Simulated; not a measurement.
Reactions of CH$_{7}$FOSi$_{2}$ (`FC([SiH3])O[SiH3]`).

Program: an electronic-structure code. Geometries: PBE0-D4/def2-TZVP. ΔE: electronic, gas phase. CBS: MP2 limit from def2 TZ/QZ plus the TZ coupled-cluster correction, frozen cores. This one scheme is used for every species. DFT in def2-TZVPP. def2 core potentials past Kr. For As, Ge, I, Se outer-core shells are correlated without core-valence functions, which leaves a few kJ/mol of doubt a bond. Scalar relativity is left out up to krypton. One conformer a species, not always the lowest.

| reaction | ωB97X-V (eV) | ωB97M-V (eV) | PBE0-D4 (eV) | PBE-D4 (eV) | CCSD(T)/CBS(def2) (eV) |
| --- | --- | --- | --- | --- | --- |
| `FC([SiH3])O[SiH3]` + HI → `FC(I)O[SiH3]` + SiH₄ | 0.18 | 0.18 | 0.11 | 0.04 | 0.12 |
| `FC([SiH3])O[SiH3]` + `N[SiH](Cl)Cl` → `[SiH3]N[SiH](Cl)Cl` + `FCO[SiH3]` | -0.84 | -0.84 | -0.83 | -0.75 | -0.88 |
| `FC([SiH3])O[SiH3]` + `N[SiH2]S` → `N[SiH2]S[SiH3]` + `FCO[SiH3]` | -0.94 | -0.94 | -1.00 | -0.95 | -0.98 |
| `FC([SiH3])O[SiH3]` + `[OH][GeH]([OH])[OH]` → `[OH][GeH]([OH])[O][SiH3]` + `OC(F)[SiH3]` | -0.19 | -0.19 | -0.19 | -0.17 | -0.20 |
| `FC([SiH3])O[SiH3]` + `NC(N)O` → `NC(O)N[SiH3]` + `FCO[SiH3]` | -0.78 | -0.78 | -0.76 | -0.69 | -0.79 |
| `FC([SiH3])O[SiH3]` + `OB[SiH3]` → `[SiH3]BO[SiH3]` + `OC(F)[SiH3]` | 0.02 | 0.02 | 0.01 | 0.03 | 0.00 |
| `FC([SiH3])O[SiH3]` + `N=C(N)O` → `N=C(N)O[SiH3]` + `OC(F)[SiH3]` | 0.03 | 0.02 | 0.01 | 0.01 | 0.01 |
| `FC([SiH3])O[SiH3]` + `CCCO` → `CCCO[SiH3]` + `OC(F)[SiH3]` | -0.07 | -0.07 | -0.07 | -0.07 | -0.07 |
| `FC([SiH3])O[SiH3]` + `C1[SiH2][AsH]1` → `[SiH3][As]1C[SiH2]1` + `FCO[SiH3]` | -0.68 | -0.68 | -0.78 | -0.74 | -0.75 |
| `FC([SiH3])O[SiH3]` + `ClB[SeH]` → `[SiH3]B(Cl)[SeH]` + `FCO[SiH3]` | -0.18 | -0.14 | -0.26 | -0.26 | -0.21 |

Largest T1 diagnostic: 0.014, for `OB[SiH3]`.

Wall-clock times of runs on species here (2 to 15 atoms): PBE-D4/def2-TZVPP single point (24 runs), 0.4 to 3.7 s each; PBE0-D4/def2-TZVP vibrational analysis (19 runs), 3.6 s to 3.2 min each. They ran on 2 to 4 threads of various AMD EPYC, Arm Neoverse and Intel Xeon processors (where recorded). Some hosts were shared, so the times are rough. The program was a development build.
